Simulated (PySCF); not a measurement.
[Cr(CNH)6]2+ holds Cr(II), d4, at total charge +2. The structure is a PBE0-D3(BJ)/def2-SVP, IEF-PCM water geometry optimised for multiplicity 3; coordination octahedral, point group C2h, metal–donor distances 2.00–2.03 Å.

Method (PySCF 2.14, density fitting): CASSCF(4,5) with orbitals averaged over all microstates of the shell, strongly contracted NEVPT2 on the averaged canonical orbitals; basis x2c-TZVPall on the metal, x2c-SVPall elsewhere; spin-free X2C; IEF-PCM water; spin-orbit coupling by state interaction with the mean-field operator over all roots.

CASSCF energies above the lowest CASSCF root:

```
          state  CASSCF / cm⁻¹
3Bg (from 3T1g)              0
3Bg (from 3T1g)            564
3Ag (from 3T1g)            608
 5Ag (from 5Eg)           6648
 5Bg (from 5Eg)           7743
1Bg (from 1T2g)           8614
1Ag (from 1T2g)           8885
1Ag (from 1T2g)           9236
 1Ag (from 1Eg)          10369
 1Bg (from 1Eg)          10431
1Ag (from 1A1g)          18960
            3Ag          22509
            3Ag          22575
3Bg (from 3T1g)          22752
            3Bg          23044
            3Bg          23494
3Ag (from 3T2g)          23626
3Ag (from 3T2g)          24168
3Bg (from 3T2g)          24602
3Ag (from 3A1g)          25694
3Bg (from 3A2g)          26720
 3Ag (from 3Eg)          29209
```

**Question.** How does dynamic correlation (SC-NEVPT2) move these states?

**Answer.** 
```
          state  NEVPT2 / cm⁻¹  shift / cm⁻¹
3Bg (from 3T1g)              0             0
3Bg (from 3T1g)            964          +401
3Ag (from 3T1g)            989          +381
 5Ag (from 5Eg)          17863        +11216
 5Bg (from 5Eg)          19003        +11260
1Bg (from 1T2g)           8284          -329
1Ag (from 1T2g)           8709          -176
1Ag (from 1T2g)           9218           -18
 1Ag (from 1Eg)          10216          -153
 1Bg (from 1Eg)          10408           -23
1Ag (from 1A1g)          19195          +235
            3Ag          31826         +9317
            3Ag          32499         +9924
3Bg (from 3T1g)          32128         +9376
            3Bg          32908         +9864
            3Bg          33173         +9679
3Ag (from 3T2g)          32814         +9188
3Ag (from 3T2g)          33463         +9295
3Bg (from 3T2g)          33973         +9370
3Ag (from 3A1g)          34372         +8679
3Bg (from 3A2g)          35904         +9184
 3Ag (from 3Eg)          37248         +8039
```

NEVPT2 lifts 3Ag from 22509 to 31826 cm⁻¹; on the d shell alone it tends to overshoot states that fill the eg-type orbitals. An active orbital has only 0.71 squared overlap with the free ion's shell, so the metal shell alone is a small active space here. Gaps between spin states lean to high spin in this active space.

Time and hardware: the PySCF run behind this (19 atoms in its input) took 44 s of wall time on one thread of Arm Neoverse V2, with a peak memory of 1.2 GiB. The host was shared with other jobs.
